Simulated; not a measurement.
Fractional charge and spin in the 6p shell of nobelium: the spin-up occupation runs from 2 to 3 and the spin-down occupation from 2 to 3; the fullest corner is No, [Hg] 5f14 7s2 6p(up 3, down 3). Calculated with a radial shooting solver on a logarithmic mesh with Libxc functionals: scalar-relativistic Kohn-Sham, PBEsol, spin-polarised, spherical densities, point nucleus. Energy (eV) minus the two flat planes that join the four corners (they meet along the diagonal where the two added fractions sum to one electron); zero is where a piecewise linear energy would lie.

down \ up       2    2.25     2.5    2.75       3
2           0.000  -1.113  -1.475  -1.100   0.000
2.25       -1.113  -1.430  -1.009   0.133  -1.004
2.5        -1.475  -1.009   0.177  -0.917  -1.324
2.75       -1.100   0.133  -0.917  -1.281  -0.981
3           0.000  -1.004  -1.324  -0.981   0.000

Corners above the fullest one (they belong to No+ and the next ion): (up 3, down 2) 30.779 eV, (up 2, down 3) 30.779 eV, (up 2, down 2) 73.499 eV. With half an added electron in each spin the energy lies 0.177 eV from the planes, and with half an added electron in spin up alone -1.475 eV. The planes are only a guide here: the flat-plane condition holds for ground states with one frontier orbital, while this shell lies below other occupied shells, so the corners above the fullest one are inner-hole states and not the ground states of those ions.

Cost: 15 timed runs behind this needed 0.43 to 3.9 s of wall time each (median 0.44 s), on one thread (processor not recorded).
